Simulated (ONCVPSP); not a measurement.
**Pseudopotentials across the periodic table**

Generated with ld1.x 7.5 (TM, RRKJ, ultrasoft, PAW), atompaw 4.2 or ONCVPSP 4.0.1. The cutoff is in Ry: for ld1.x and atompaw files where the sum of valence levels is converged to 10 mRy in a Bessel basis, for ONCV files where the hardest occupied wave has 1 mHa per electron of residual kinetic energy. The error is the largest all-electron minus pseudo excitation energy over each file’s own four to seven test configurations (ionisations up to +4, promotions, holes and added fractions of an electron), all of which were solved. The labels leave out finer settings (local radius, basis sizes, second energies), which also bear on the numbers. Spin-polarised tests are not counted. The rows are a selection from randomly drawn settings: files with unsolved tests, undetermined cutoffs or missed reference levels are left out.

A true bound ghost makes a file unfit for plane-wave use even where its test errors are small: the radial tests pick states by their node count and pass the ghost by.

| element | potential | cutoff (Ry) | largest error (meV) | bound ghosts |
| --- | --- | --- | --- | --- |
| C | ONCV, LDA (Perdew-Zunger), fully relativistic, rc 1.35/2.30/2.05 (spd), local smoothed, core correction yes, reference 2s1.75 2p2.25, qcut 4.7/4.6/4.9, projectors 2/2/1 | 53 | +1415 | none |
| S | ONCV, PBE, scalar-relativistic, rc 0.40/0.50 (sp), local smoothed, core correction yes, reference 2s2 2p6 3s2 3p3, qcut 35.3/15.9, projectors 2/2 | 1622 | +2.7 | none |
| Sc | ONCV, PBEsol, scalar-relativistic, rc 3.05/2.40/2.70 (spd), local p, core correction yes, reference 3d1 4s2, qcut 1.7/3.9/6.7, projectors 2/0/2 | 29 | +243 | none |
| Co | ONCV, PBE, scalar-relativistic, rc 1.15/0.85/0.95 (spd), local smoothed, core correction yes, reference 3s2 3p6 3d7 4s1, qcut 13.5/8.6/15.5, projectors 2/1/3 | 193 | -1.4 | none |
| Nb | ONCV, PBE, scalar-relativistic, rc 1.45/1.40/2.60 (spd), local smoothed, core correction no, reference 4s2 4p6 4d3.5, qcut 7/4.8/5.7, projectors 2/2/2 | 59 | +3.7 | none |
| Dy | ONCV, Wu-Cohen, scalar-relativistic, rc 2.05/2.60/2.20 (spd), local smoothed, core correction yes, reference 5s2 5p6 5d1 6s1 6p1, qcut 7.6/4.6/4.6, projectors 2/2/1 | 33 | +4.5 | none |
| W | ONCV, PBEsol, scalar-relativistic, rc 2.00/1.50/1.60 (spd), local smoothed, core correction yes, reference 5s2 5p6 5d4.5 6s1.5, qcut 4.8/10.8/5.5, projectors 2/2/2 | 69 | -16 | none |
| Tl | ONCV, LDA (Perdew-Wang 92), scalar-relativistic, rc 1.40/1.35/1.25 (spd), local smoothed, core correction yes, reference 5s2 5p6 5d10 6s1.5 6p1.5, qcut 6.5/9.5/7.1, projectors 2/2/2 | 70 | -9.4 | none |
| No | ONCV, LDA (Perdew-Wang 92), scalar-relativistic, rc 1.80/1.85/1.50/1.35 (spdf), local smoothed, core correction yes, reference 5f14 6s2 6p6 7s2, qcut 5.2/8.2/7.5/12.3, projectors 2/2/2/2 | 122 | -15 | d |

Task: Fill in the row for N: ONCV, PBE, scalar-relativistic, rc 0.95/0.75/0.75 (spd), local smoothed, core correction yes, reference 2s2, qcut 6.7/11.1/13.1, projectors 1/1/1.

Result: cutoff 141 Ry, largest error +247 meV, bound ghosts: none.

Run times: 10 timed runs behind this took 2 to 6 s of wall time each (median 4.1 s), on one thread (processor not recorded).
